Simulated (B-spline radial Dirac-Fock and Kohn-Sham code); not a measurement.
K-line shifts caused by a second vacancy in Th³⁺

System: Th³⁺, configuration [Rn] 5f1, inside a Watson sphere of charge -3 and radius 1.6 Å (a model of the Madelung potential; inside it an electron's potential energy is raised by 27.0 eV).

Input of the calculation (task.json; shells as n, l, electrons):

```json
{"items": [{
  "Z": 90,
  "q": 3,
  "cfg": [[1, 0, 2], [2, 0, 2], [2, 1, 6], [3, 0, 2], [3, 1, 6], [3, 2, 10], [4, 0, 2], [4, 1, 6], [4, 2, 10], [4, 3, 14], [5, 0, 2], [5, 1, 6], [5, 2, 10], [5, 3, 1], [6, 0, 2], [6, 1, 6]],
  "A": 232,
  "rrms": 5.7848,
  "watson": [-3, 1.6],
  "do": ["binding", "quiet", "double"]
}]}
```

Run with: `python xray_run.py task.json out`

Level of theory: relaxed Dirac-Fock hole states (ΔSCF) with Breit and QED corrections and a finite nucleus; a radial finite-basis atomic code. Each two-hole energy is an average over J within one jj subconfiguration, not an observable level; in light atoms, where LS coupling holds, the j-resolved values are not observed lines, and for a K spectator the Kα1 hypersatellite is nearly forbidden. Correlation energy is missing from these numbers.

Lines without a spectator: Kα2 (K-L2) 89950.0 eV, Kα1 (K-L3) 93342.6 eV, Kβ3 (K-M2) 104805.4 eV, Kβ1 (K-M3) 105589.5 eV. Shifts in eV with one spectator hole (a dash: not computed, or left out as unreliable):

```tsv
spectator hole	Kα2	Kα1	Kβ3	Kβ1
K (1s)	+1347.5	+1507.4	+1762.0	+1800.4
L2 (2p1/2)	+187.8	+270.2	–	+471.4
L3 (2p3/2)	+110.2	+133.0	+300.6	–
M2 (3p1/2)	–	+46.0	+79.1	+94.8
M3 (3p3/2)	+18.38	–	+56.4	+59.3
M4 (3d3/2)	+5.32	+2.65	–	–
M5 (3d5/2)	-1.03	+4.48	–	–
```
